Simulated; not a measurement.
PBE exchange is replaced step by step with exact exchange (0 % is PBE, 25 % PBE0; no dispersion term), basis def2-SVP. System: Fe(3-CNacac)3 (C₁₈H₁₈FeN₃O₆). The state is a doublet with charge 0. Geometry: PBE-D4/def2-SVP, each spin state at its own.

Geometry of the doublet:

Cartesian coordinates in Å:
```
Fe 0.1755 -0.0085 -0.0385
O 0.6819 1.4441 1.0647
C 0.0876 1.7914 2.1343
C 0.5500 3.0762 2.7694
C -0.9519 1.0252 2.7626
C -1.5340 1.5379 3.9599
N -2.0176 1.9640 4.9442
C -1.3635 -0.2689 2.3147
C -2.3557 -1.0608 3.1253
O -0.9283 -0.8352 1.2557
H -0.2982 3.7842 2.8670
H 0.9273 2.8945 3.7964
H 1.3454 3.5286 2.1513
H -3.2853 -0.4768 3.2816
H -2.5878 -2.0064 2.6048
H -1.9491 -1.2798 4.1338
O 1.1851 0.8012 -1.4425
C 2.4113 0.6021 -1.7162
C 2.9591 1.3670 -2.8932
C 3.2717 -0.2796 -0.9872
C 4.6287 -0.4041 -1.4080
N 5.7484 -0.5071 -1.7552
C 2.8394 -1.0363 0.1496
C 3.8211 -1.9307 0.8613
O 1.6596 -1.0126 0.6227
H 3.7804 2.0375 -2.5673
H 3.3976 0.6740 -3.6392
H 2.1536 1.9631 -3.3566
H 4.7046 -1.3512 1.1973
H 3.3293 -2.4082 1.7268
H 4.2018 -2.7101 0.1701
O -1.3217 1.0221 -0.5601
C -2.3300 0.5735 -1.2028
C -3.4756 1.5342 -1.3856
C -2.4114 -0.7429 -1.7564
C -3.6086 -1.1107 -2.4396
N -4.5977 -1.4168 -2.9986
C -1.3226 -1.6791 -1.7504
C -1.4643 -2.9868 -2.4837
O -0.2064 -1.4723 -1.1759
H -3.6286 1.7563 -2.4618
H -4.4222 1.0882 -1.0192
H -3.2631 2.4708 -0.8407
H -1.6677 -2.8144 -3.5603
H -0.5393 -3.5783 -2.3662
H -2.3286 -3.5586 -2.0884
```

Single mean-field runs in def2-SVP are fitted with def2-universal-jkfit. At PBE with 35 % exact exchange/def2-SVP, PBE with 50 % exact exchange/def2-SVP the charge 0 doublet is spin-contaminated (final ⟨S²⟩ up to 0.89, 0.75 for a pure state).

HOMO and LUMO are taken over both spins.

```tsv
exact exchange (%)	HOMO (eV)	LUMO (eV)	gap (eV)	⟨S²⟩	quartet − doublet (kJ/mol)
5	-5.60	-4.37	1.23	0.774	42.3
10	-6.08	-4.04	2.03	0.780	33.4
35	-7.62	-2.46	5.16	0.834	-1.4
50	-8.35	-1.62	6.74	0.893	-16.8
```

Problem. Fit a straight line to the column «quartet − doublet (kJ/mol)» against the share of exact exchange and predict its value at 15 %.

Solution. With x = exact exchange (%) and y = quartet − doublet (kJ/mol): mean x = 25, mean y = 14.37; Σ(x − x̄)(y − ȳ) = -1781, Σ(x − x̄)² = 1350; slope b = -1.319, intercept a = ȳ − b·x̄ = 47.34. The residuals of the fitted rows reach 2.6. At x = 15 the line gives 47.34 + (-1.319 × 15) = 27.6; the run gave 25.3, 2.3 less than the line.

Run times: 10 timed runs behind this (inputs of 46 atoms) took 9 to 25 s of wall time each (median 12 s), on one NVIDIA H100 GPU, with 2 threads of AMD EPYC 7R13. Launch command: `dft run in.yaml --threads 2 --pin off --events-out ev --progress --plain --max-ram 22528MiB --backend cuda --devices 0, --max-vram 18GiB`. The hosts and some GPUs were shared with other jobs. The program was a development build.
